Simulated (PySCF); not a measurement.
**Working out the ionisation energy of Cu**

Cu [Ar] 3d10 4s1 (2S) → Cu⁺ [Ar] 3d10 (1S). All numbers are calculated (PySCF 2.14, scalar relativity by spin-free X2C-1e, in aug-cc-pwCVTZ-DK). Frozen: [Ne]. Energies in hartree (1 hartree = 27.21139 eV):

```json
{"part": "UHF", "Cu (lower)": "-1653.149675", "Cu⁺ (upper)": "-1652.907756"}
{"part": "CCSD correlation", "Cu (lower)": "-0.903239", "Cu⁺ (upper)": "-0.868655"}
{"part": "(T)", "Cu (lower)": "-0.032586", "Cu⁺ (upper)": "-0.026158"}
```

Problem. What does Hartree-Fock give?

Solution. (-1652.907756) − (-1653.149675) = 0.241919 hartree = 6.583 eV.

Problem. What do CCSD and CCSD(T) give?

Solution. The CCSD correlation energies differ by 0.034584 hartree = 0.941 eV and the triples by 0.006428 hartree = 0.175 eV, so CCSD gives 7.524 eV and CCSD(T) 7.699 eV.

Measured between the centres of the two terms (NIST): 7.726 eV, so CCSD(T) (valence and next inner shell) is off by -0.027 eV.

What remains against the reference includes basis incompleteness, the frozen core and higher excitations.

Of two of the runs behind this (PySCF), the shorter needed 89 s of wall time and the longer 9.7 min, on one thread of Arm Neoverse V2. The hosts were shared, so the times are rough. Work shared with other runs, such as the integrals, isn't counted.
